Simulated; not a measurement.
Reactions of CH5AlBClO (`BC[O][AlH][Cl]`).

Calculated with an electronic-structure code (gas phase, PBE0-D4/def2-TZVP geometries, no zero-point term in ΔE). CBS: MP2 limit from def2 TZ/QZ plus the TZ coupled-cluster correction, frozen cores. This one scheme is used for every species. DFT in def2-TZVPP. Each species was taken in one conformer, which may not be the lowest. Close contacts that the SMILES don't draw, and that count in the energies: O···B 1.68 Å in `BCO`; S···B 2.14 Å in `BCSBO`.

```csv
reaction,HF/CBS(def2) (kJ/mol),CCSD/CBS(def2) (kJ/mol),B2PLYP (kJ/mol),PBE0-D4 (kJ/mol)
`BC[O][AlH][Cl]` + `N=C=O` → `O=C=[N][AlH][Cl]` + `BCO`,10,-4,-5,-10
`BC[O][AlH][Cl]` + H₂O → `[OH][AlH][Cl]` + `BCO`,23,3,-5,-5
`BC[O][AlH][Cl]` + `CC(C)N` → `CC(C)[NH][AlH][Cl]` + `BCO`,79,47,45,37
`BC[O][AlH][Cl]` + `BN` → `BNB` + `C[O][AlH][Cl]`,-115,-104,-105,-97
`BC[O][AlH][Cl]` + `OBS` → `BCSBO` + `[OH][AlH][Cl]`,-27,-71,-69,-81
`BC[O][AlH][Cl]` + `N=C([SiH3])S` → `BSC(=N)[SiH3]` + `C[O][AlH][Cl]`,-88,-96,-98,-98
`BC[O][AlH][Cl]` + `CBC` → `BB(C)C` + `C[O][AlH][Cl]`,16,13,14,11
`BC[O][AlH][Cl]` + CH₃NH₂ → `C[NH][AlH][Cl]` + `BCO`,78,46,43,36
`BC[O][AlH][Cl]` + `N=CCl` → `B/N=C\Cl` + `C[O][AlH][Cl]`,-113,-115,-128,-125
`BC[O][AlH][Cl]` + `C=CCN[SiH3]` → `BN([SiH3])CC=C` + `C[O][AlH][Cl]`,-135,-145,-146,-142
```

Give the CCSD(T)/CBS values in the same order. (An estimate is asked.)

Computed: -7, -1, 41, -103, -80, -99, 13, 40, -117, -148 kJ/mol.

Largest T1 diagnostic: 0.018, for `N=C=O`.

Wall times of runs on species here (3 to 16 atoms): PBE0-D4/def2-TZVPP single point (23 runs), 0.2 to 6.5 s each on 2 to 4 threads, plus one NVIDIA H100 GPU for one of the runs; PBE0-D4/def2-TZVP vibrational analysis (19 runs), 0.8 s to 4.2 min each on 2 to 4 threads. They ran on various AMD EPYC, Arm Neoverse and Intel Xeon processors (where recorded). Some hosts and some GPUs were shared with other jobs. The program was a development build.
